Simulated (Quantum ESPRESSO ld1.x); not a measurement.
Input (ld1.x (Quantum ESPRESSO 7.5)):

```
 &input
    zed=94.0,
    iswitch=1,
    rel=1,
    lsd=1,
    dft='PW',
    config='[Kr] 4d1',
    verbosity='high',
    prefix='ld1',
    max_out_wfc=37,
    file_charge='ld1.rho',
 /
```

Command: `OMP_NUM_THREADS=1 ld1.x < ld1.in > ld1.out`

Standard output:

```
     Program LD1 v.7.5 starts

     --------------------------- All-electron run ----------------------------

     scalar relativistic calculation

     atomic number is 94.00
     dft =PW   lsd =1 sic =0 latt =0  beta=0.20 tr2=1.0E-14
     Exchange-correlation= PW
                           (   1   4   0   0   0   0   0)
     mesh =2145 r(mesh) = 100.35413 a.u. xmin = -8.00 dx = 0.00800
     1 Ry =  13.60569312 eV, c = 137.03599908

     n l     nl                  e(Ry)          e(Ha)          e(eV)
     1 0     1S 1( 1.00)   -9227.566656074   -4613.783328037-125547.4401945
     2 0     2S 1( 1.00)   -1931.350615081    -965.675307540 -26277.3637817
     2 1     2P 1( 3.00)   -1633.097369088    -816.548684544 -22219.4216438
     3 0     3S 1( 1.00)    -658.129908429    -329.064954215  -8954.3135692
     3 1     3P 1( 3.00)    -575.068283101    -287.534141551  -7824.2025846
     4 0     4S 1( 1.00)    -311.345718657    -155.672859328  -4236.0743032
     4 1     4P 1( 3.00)    -280.690489263    -140.345244631  -3818.9886595
     3 2     3D 1( 5.00)    -508.160896172    -254.080448086  -6913.8812104
     4 2     4D 1( 1.00)    -254.102000044    -127.051000022  -3457.2338345
     1 0     1S 2( 1.00)   -9227.561156574   -4613.780578287-125547.3653700
     2 0     2S 2( 1.00)   -1931.232282524    -965.616141262 -26275.7537852
     2 1     2P 2( 3.00)   -1632.992386683    -816.496193341 -22217.9932854
     3 0     3S 2( 1.00)    -658.045315210    -329.022657605  -8953.1626198
     3 1     3P 2( 3.00)    -574.976167776    -287.488083888  -7822.9492918
     4 0     4S 2( 1.00)    -311.038481823    -155.519240912  -4231.8941331
     4 1     4P 2( 3.00)    -280.387820211    -140.193910106  -3814.8706372
     3 2     3D 2( 5.00)    -508.047129073    -254.023564536  -6912.3333302
     4 2     4D 2( 0.00)    -253.798155414    -126.899077707  -3453.0998177

     final scf error:  6.4E-15 reached in  20 iterations

     Etot =  -53989.814218 Ry,  -26994.907109 Ha, -734568.844015 eV
     Total magnetization:    1.00 Bohr mag.

     Ekin =   65110.372655 Ry,   32555.186328 Ha,  885871.749472 eV
     Encl = -128105.322109 Ry,  -64052.661054 Ha,-1742961.700035 eV
     Eh   =    9693.791519 Ry,    4846.895760 Ha,  131890.752611 eV
     Exc  =    -688.656284 Ry,    -344.328142 Ha,   -9369.646064 eV

     normalization and overlap integrals

     s(1S/1S) =  1.000000  <r> =   0.0132  <r2> =    0.0002  r(max) =   0.0078
     s(1S/2S) = -0.057271
     s(1S/3S) = -0.025300
     s(1S/4S) = -0.014214
     s(2S/2S) =  1.000000  <r> =   0.0554  <r2> =    0.0037  r(max) =   0.0467
     s(2S/3S) = -0.016747
     s(2S/4S) = -0.008904
     s(2P/2P) =  1.000000  <r> =   0.0519  <r2> =    0.0033  r(max) =   0.0401
     s(2P/3P) = -0.012562
     s(2P/4P) = -0.006532
     s(3S/3S) =  1.000000  <r> =   0.1414  <r2> =    0.0229  r(max) =   0.1312
     s(3S/4S) = -0.006706
     s(3P/3P) =  1.000000  <r> =   0.1454  <r2> =    0.0245  r(max) =   0.1344
     s(3P/4P) = -0.005649
     s(4S/4S) =  1.000000  <r> =   0.2827  <r2> =    0.0900  r(max) =   0.2782
     s(4P/4P) =  1.000000  <r> =   0.2966  <r2> =    0.0997  r(max) =   0.2943
     s(3D/3D) =  1.000000  <r> =   0.1318  <r2> =    0.0202  r(max) =   0.1100
     s(3D/4D) = -0.004272
     s(4D/4D) =  1.000000  <r> =   0.2935  <r2> =    0.0986  r(max) =   0.2873
     s(1S/1S) =  1.000000  <r> =   0.0132  <r2> =    0.0002  r(max) =   0.0078
     s(1S/2S) = -0.057273
     s(1S/3S) = -0.025301
     s(1S/4S) = -0.014214
     s(2S/2S) =  1.000000  <r> =   0.0554  <r2> =    0.0037  r(max) =   0.0467
     s(2S/3S) = -0.016748
     s(2S/4S) = -0.008904
     s(2P/2P) =  1.000000  <r> =   0.0519  <r2> =    0.0033  r(max) =   0.0401
     s(2P/3P) = -0.012564
     s(2P/4P) = -0.006530
     s(3S/3S) =  1.000000  <r> =   0.1414  <r2> =    0.0229  r(max) =   0.1312
     s(3S/4S) = -0.006707
     s(3P/3P) =  1.000000  <r> =   0.1454  <r2> =    0.0245  r(max) =   0.1344
     s(3P/4P) = -0.005648
     s(4S/4S) =  1.000000  <r> =   0.2827  <r2> =    0.0900  r(max) =   0.2782
     s(4P/4P) =  1.000000  <r> =   0.2967  <r2> =    0.0997  r(max) =   0.2943
     s(3D/3D) =  1.000000  <r> =   0.1317  <r2> =    0.0202  r(max) =   0.1100
     s(3D/4D) = -0.004271
     s(4D/4D) =  1.000000  <r> =   0.2935  <r2> =    0.0986  r(max) =   0.2873

     ------------------------ End of All-electron run ------------------------
```

Run on one thread of a shared host, so times are rough (Intel(R) Xeon(R) Processor @ 2.60GHz): 0.75 s of CPU time, 0.79 s wall, 20 iterations on 2145 mesh points.
